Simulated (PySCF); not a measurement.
The PySCF input:
```python
from pyscf import gto, scf, dft

mol = gto.M(
    atom='''
C     0.001404   -0.018997    0.109188
C     0.016848   -0.227990    1.310390
C    -0.015720    0.212717   -1.222609
H     0.030126   -0.407665    2.343087
H     0.899848    0.246266   -1.784816
H    -0.945169    0.367019   -1.740084
''',
    basis='6-31g',
    charge=0,
    spin=1,
    verbose=4,
)

mf = dft.UKS(mol)
mf.xc = 'b3lyp'
mf.kernel()
```

Give the nuclear repulsion energy, which depends only on the nuclei and their positions.

53.8286 Eh

What is the computed HOMO energy (B3LYP/6-31G)?

-5.66 eV

The HOMO energy belongs to the state on which the SCF converged, which isn't shown to be the lowest.
